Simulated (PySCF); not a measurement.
Isomers of C4H9F3Si2, from PBE0-D3(BJ)/def2-SVP geometry optimisation, gas phase in PySCF. One conformer each, no zero-point energy, no frequencies.

Question: Which isomer lies lowest at this level?
A. `[F:1][C:2]([F:3])([F:4])[SiH2:5][SiH2:6][CH:7]1[CH2:8][CH2:9]1` with C2–Si5–Si6–C7 -179°, Si5–Si6–C7–C8 -80°: A = 3002, B = 456.3, C = 441.8 MHz, dipole 3.27 D
B. `[F:1][C:2]([F:3])([F:4])[C@@H:5]1[CH2:6][CH2:7][SiH2:8][SiH2:9]1` with C2–C5–C6–C7 179°, C5–C6–C7–Si8 53°, C6–C7–Si8–Si9 -27°, C7–Si8–Si9–C5 0°: A = 2168, B = 740.1, C = 630.5 MHz, dipole 2.33 D
C. `[F:1][C:2]([F:3])([F:4])[Si@H:5]1[CH2:6][CH2:7][CH2:8][SiH2:9]1` with C2–Si5–C6–C7 136°, Si5–C6–C7–C8 -49°, C6–C7–C8–Si9 54°, C7–C8–Si9–Si5 -30°: A = 1938, B = 771.2, C = 672.6 MHz, dipole 2.72 D

Answer: B. That is `FC(F)(F)[C@@H]1CC[SiH2][SiH2]1`, 6.7 kcal/mol below the next.

```csv
SMILES,mapped SMILES,E (Eh),relative (kcal/mol),relative (kJ/mol),dipole (D)
FC(F)(F)[C@@H]1CC[SiH2][SiH2]1,[F:1][C:2]([F:3])([F:4])[C@@H:5]1[CH2:6][CH2:7][SiH2:8][SiH2:9]1,-1035.16090,0.0,0.0,2.33
FC(F)(F)[Si@H]1CCC[SiH2]1,[F:1][C:2]([F:3])([F:4])[Si@H:5]1[CH2:6][CH2:7][CH2:8][SiH2:9]1,-1035.15027,6.7,27.9,2.72
FC(F)(F)[SiH2][SiH2]C1CC1,[F:1][C:2]([F:3])([F:4])[SiH2:5][SiH2:6][CH:7]1[CH2:8][CH2:9]1,-1035.10478,35.2,147.3,3.27
```

As drawn, the highest has a three-membered ring, which the lowest lacks.

Time and hardware: 3 timed runs behind this (PBE0-D3(BJ)/def2-SVP geometry optimisation; inputs of 18 atoms) took 2.3 to 8 min of wall time each, on one thread of various Arm Neoverse and Intel Xeon processors. The hosts were shared with other jobs, which can slow a run.
